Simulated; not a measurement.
Born–Oppenheimer molecular dynamics of CH3AlOSi (7 atoms, charge 0, multiplicity 1). It starts from a relaxed structure.

All numbers below come from RKS PBE0-D4/cc-pVDZ.

```json
{
  "ensemble": "NVT, Nosé–Hoover chain",
  "time step": "0.5 fs",
  "steps asked": "150",
  "set temperature": "300 K",
  "thermostat": "time constant 300 fs, chain length 1",
  "seed": "72507"
}
```

Frames 5 fs apart, positions in Å, forces in eV/Å.

Velocities at 0 fs (Å/ps):

```
O 0.42 -3.64 -2.64
Si -0.97 -1.26 3.38
C -4.83 4.66 -4.12
Al 1.72 1.46 1.05
H 8.58 1.09 1.99
H 5.85 11.95 -36.02
H 17.66 -14.89 2.98
```

```xyz
7
Properties=species:S:1:pos:R:3:forces:R:3 time_fs=0 energy_less_start_eV=0.000 T=300
O -1.339 -2.635 0.432 0.00 0.00 0.00
Si -0.706 -1.096 0.546 0.00 0.00 0.00
C 0.169 0.004 -0.377 0.00 0.01 0.00
Al 0.828 1.782 -0.106 0.00 0.00 0.00
H -1.181 -3.070 -0.419 0.00 0.00 0.00
H 0.613 2.583 1.256 0.00 0.00 0.00
H 1.617 2.433 -1.333 0.00 0.00 0.00
7
Properties=species:S:1:pos:R:3:forces:R:3 time_fs=5 energy_less_start_eV=0.050 T=223
O -1.337 -2.652 0.420 0.18 0.14 -0.15
Si -0.711 -1.102 0.563 0.22 0.30 -0.46
C 0.143 0.025 -0.395 -0.38 -0.49 0.53
Al 0.837 1.788 -0.103 0.24 -0.43 -0.88
H -1.134 -3.077 -0.431 -0.05 0.08 0.17
H 0.631 2.671 1.130 -0.19 0.42 0.82
H 1.705 2.357 -1.321 -0.01 -0.02 -0.03
7
Properties=species:S:1:pos:R:3:forces:R:3 time_fs=10 energy_less_start_eV=0.063 T=202
O -1.333 -2.666 0.408 0.18 0.56 0.31
Si -0.713 -1.105 0.575 0.15 0.22 -0.63
C 0.111 0.038 -0.404 -0.39 -0.45 0.74
Al 0.848 1.792 -0.106 0.07 0.32 0.11
H -1.094 -3.080 -0.429 0.05 -0.14 -0.24
H 0.612 2.825 1.148 0.00 -0.49 -0.34
H 1.790 2.277 -1.312 -0.06 -0.01 0.05
7
Properties=species:S:1:pos:R:3:forces:R:3 time_fs=15 energy_less_start_eV=0.079 T=178
O -1.325 -2.673 0.397 0.37 0.31 -0.18
Si -0.715 -1.107 0.582 -0.11 -0.12 -0.49
C 0.071 0.042 -0.398 -0.05 0.10 0.59
Al 0.859 1.798 -0.108 -0.10 0.08 0.16
H -1.052 -3.093 -0.441 -0.11 0.17 0.31
H 0.590 2.881 1.112 0.04 -0.59 -0.43
H 1.862 2.195 -1.294 -0.04 0.04 0.04
7
Properties=species:S:1:pos:R:3:forces:R:3 time_fs=20 energy_less_start_eV=0.083 T=172
O -1.312 -2.674 0.387 0.12 0.45 0.42
Si -0.718 -1.109 0.586 -0.35 -0.36 -0.17
C 0.030 0.048 -0.381 0.36 0.69 0.24
Al 0.870 1.803 -0.111 -0.02 -1.17 -0.86
H -1.020 -3.092 -0.429 0.09 -0.13 -0.28
H 0.570 2.821 0.999 -0.20 0.44 0.66
H 1.923 2.122 -1.268 0.01 0.09 -0.01
7
Properties=species:S:1:pos:R:3:forces:R:3 time_fs=25 energy_less_start_eV=0.061 T=206
O -1.297 -2.670 0.380 0.16 -0.17 -0.10
Si -0.723 -1.115 0.587 -0.30 -0.07 0.00
C -0.004 0.068 -0.359 0.47 0.71 0.02
Al 0.880 1.799 -0.119 -0.19 -0.84 -0.35
H -0.984 -3.098 -0.435 -0.09 0.11 0.19
H 0.512 2.834 1.006 -0.03 0.14 0.22
H 1.984 2.070 -1.242 -0.03 0.11 0.02
7
Properties=species:S:1:pos:R:3:forces:R:3 time_fs=30 energy_less_start_eV=0.094 T=155
O -1.280 -2.668 0.374 -0.04 -0.40 0.06
Si -0.731 -1.120 0.589 -0.03 0.66 -0.05
C -0.030 0.100 -0.336 0.22 0.06 0.03
Al 0.889 1.788 -0.131 -0.39 0.18 0.62
H -0.956 -3.096 -0.430 0.00 -0.05 -0.07
H 0.451 2.876 1.061 0.32 -0.54 -0.62
H 2.039 2.044 -1.213 -0.08 0.10 0.04
7
Properties=species:S:1:pos:R:3:forces:R:3 time_fs=35 energy_less_start_eV=0.075 T=184
O -1.264 -2.671 0.367 -0.07 -0.48 0.04
Si -0.739 -1.121 0.590 0.13 1.04 -0.13
C -0.051 0.133 -0.312 -0.07 -0.69 -0.01
Al 0.894 1.778 -0.137 -0.06 0.10 0.28
H -0.933 -3.101 -0.432 0.01 -0.05 -0.10
H 0.453 2.815 0.996 0.13 0.04 -0.04
H 2.077 2.042 -1.177 -0.06 0.05 -0.04
7
Properties=species:S:1:pos:R:3:forces:R:3 time_fs=40 energy_less_start_eV=0.123 T=111
O -1.248 -2.682 0.361 0.11 -0.31 -0.16
Si -0.746 -1.113 0.590 -0.05 0.52 -0.06
C -0.073 0.154 -0.289 -0.08 -0.80 -0.25
Al 0.899 1.769 -0.142 0.29 -0.27 -0.31
H -0.912 -3.111 -0.445 -0.08 0.15 0.18
H 0.482 2.771 0.930 -0.16 0.74 0.72
H 2.101 2.050 -1.150 -0.04 -0.03 -0.12
7
Properties=species:S:1:pos:R:3:forces:R:3 time_fs=45 energy_less_start_eV=0.111 T=129
O -1.231 -2.696 0.355 0.01 0.45 0.43
Si -0.754 -1.100 0.590 -0.42 -0.56 0.18
C -0.096 0.160 -0.271 0.22 -0.22 -0.61
Al 0.906 1.758 -0.148 -0.07 0.76 0.71
H -0.897 -3.105 -0.449 0.14 -0.07 -0.30
H 0.491 2.858 0.990 0.21 -0.28 -0.32
H 2.113 2.054 -1.150 -0.09 -0.08 -0.09
7
Properties=species:S:1:pos:R:3:forces:R:3 time_fs=50 energy_less_start_eV=0.131 T=99
O -1.213 -2.705 0.352 0.27 0.36 -0.12
Si -0.765 -1.093 0.591 -0.58 -1.09 0.35
C -0.114 0.162 -0.265 0.46 0.27 -0.77
Al 0.913 1.754 -0.148 -0.17 0.86 0.81
H -0.870 -3.091 -0.477 -0.11 0.22 0.29
H 0.539 2.899 0.996 0.22 -0.51 -0.48
H 2.106 2.037 -1.173 -0.10 -0.11 -0.07
7
Properties=species:S:1:pos:R:3:forces:R:3 time_fs=55 energy_less_start_eV=0.096 T=154
O -1.192 -2.708 0.350 0.03 0.44 0.30
Si -0.781 -1.093 0.595 -0.34 -0.50 0.23
C -0.124 0.167 -0.274 0.29 0.01 -0.49
Al 0.918 1.756 -0.143 0.10 -0.22 -0.27
H -0.850 -3.050 -0.484 0.08 -0.12 -0.24
H 0.633 2.844 0.914 -0.11 0.47 0.56
H 2.077 1.996 -1.214 -0.05 -0.10 -0.09
```

Of the whole run (75 fs, mean temperature of the second half 143 K): The conserved energy stayed within 0.054 meV per atom of its start (net change 0.054 meV per atom), so the integration is sound. The mean temperature of the second half is 52 % below the set value. A run of 0.075 ps of so small a system gives no equilibrium averages.

The run took 6.5 min on 1 thread of Intel(R) Xeon(R) Platinum 8259CL CPU @ 2.50GHz (Skylake/Cascade Lake) (shared host), peak memory 0.17 GiB.
